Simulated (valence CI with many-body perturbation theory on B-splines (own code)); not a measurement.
Values are calculated unless marked as measured or tabulated.
From CI to CI+MBPT in Cm⁹¹⁺

Method: valence CI with perturbative core correlation (CI+MBPT): three valence electrons over a frozen Dirac-Fock core [He], a basis of 11 s, 11 p, 9 d, 7 f, 5 g, 2 h, 1 i functions for each j, with the one-electron correlation potential Σ1 (screened to all orders), the two-electron term Σ2, the three-electron term Σ3, Breit, model QED; selected single and double excitations, second order for the rest (own B-spline code, finite nucleus).

No measured spectrum was set against this ion. As an estimate, large intervals hold to a few tenths of a per cent, small ones and those within an open d or f shell to about a per cent.

Each rung adds one term. CI alone is the Dirac-Coulomb CI over the frozen core; QED comes last and gives the full result, which names the levels. Energies are above (2s^2 2p1/2) J=1/2 on the same rung, in eV.

Levels are named by their leading jj configuration (3d3/2^4 stands for four electrons in 3d with j = 3/2), which in mixed levels can hold well under half, so a name can repeat and another be missing. Letters in brackets count levels of one name in rising energy.

```csv
Level,CI alone,+ Σ1,+ Σ2,+ Σ3,+ Breit,Full
(2s 2p1/2^2) J=1/2,433,432,432,432,486,439
(2s^2 2p3/2) J=3/2,5107,5108,5108,5108,5047,5048
(2s 2p1/2 2p3/2) J=3/2 [a],5418,5418,5418,5418,5404,5359
(2s 2p1/2 2p3/2) J=5/2,5487,5487,5487,5487,5447,5402
(2s 2p1/2 2p3/2) J=3/2 [b],5586,5586,5585,5585,5560,5515
(2s 2p1/2 2p3/2) J=1/2,5574,5574,5574,5574,5561,5516
(2p1/2^2 2p3/2) J=3/2,6021,6021,6020,6020,6053,5961
(2s 2p3/2^2) J=5/2,10559,10560,10559,10559,10470,10427
(2s 2p3/2^2) J=1/2,10693,10694,10694,10693,10630,10587
(2s 2p3/2^2) J=3/2,10709,10710,10709,10709,10631,10588
(2p1/2 2p3/2^2) J=3/2,11057,11057,11056,11056,11024,10934
(2p1/2 2p3/2^2) J=5/2,11099,11099,11098,11098,11043,10953
(2p1/2 2p3/2^2) J=1/2,11157,11157,11157,11156,11132,11042
(2p3/2^3) J=3/2,16229,16230,16229,16229,16138,16049
(2s^2 3s) J=1/2,20209,20210,20210,20209,20135,20143
(2s^2 3p1/2) J=1/2,20348,20349,20349,20349,20287,20280
(2s 2p1/2 3s) J=1/2 [a],20504,20504,20504,20504,20474,20436
(2s 2p1/2 3s) J=3/2,20553,20553,20553,20552,20508,20469
(2s 2p1/2 3s) J=1/2 [b],20597,20598,20597,20597,20560,20522
(2s 2p1/2 3p1/2) J=1/2 [a],20620,20620,20620,20620,20603,20551
(2s 2p1/2 3p1/2) J=3/2,20670,20670,20670,20670,20636,20583
(2s 2p1/2 3p1/2) J=1/2 [b],20737,20737,20736,20736,20715,20663
(2p1/2^2 3s) J=1/2,21011,21011,21010,21010,21032,20947
(2p1/2^2 3p1/2) J=1/2,21117,21116,21116,21115,21149,21050
(2s^2 3p3/2) J=3/2,21856,21856,21856,21856,21777,21772
(2s^2 3d3/2) J=3/2,21940,21941,21941,21941,21857,21848
(2s 2p1/2 3p3/2) J=3/2 [a],22148,22148,22148,22148,22115,22063
(2s 2p1/2 3p3/2) J=5/2,22200,22200,22200,22200,22150,22099
(2s 2p1/2 3p3/2) J=3/2 [b],22206,22206,22206,22206,22160,22108
(2s 2p1/2 3p3/2) J=1/2,22208,22208,22208,22208,22164,22112
(2s 2p1/2 3d3/2) J=3/2 [a],22215,22215,22215,22215,22181,22127
```

Task: How does the ionisation energy move along the ladder, and which term matters most?

Result: CI alone 35296, + Σ1 35297, + Σ2 35297, + Σ3 35296, + Breit 35209, + QED 35201 eV. The largest step is Breit, -87 eV. NIST lists 35200 ± 300 eV (theoretical).

Timing: the calculation behind this took 2.6 min of wall time on one thread of Arm Neoverse V1. The host was shared with other jobs, which can slow a run.
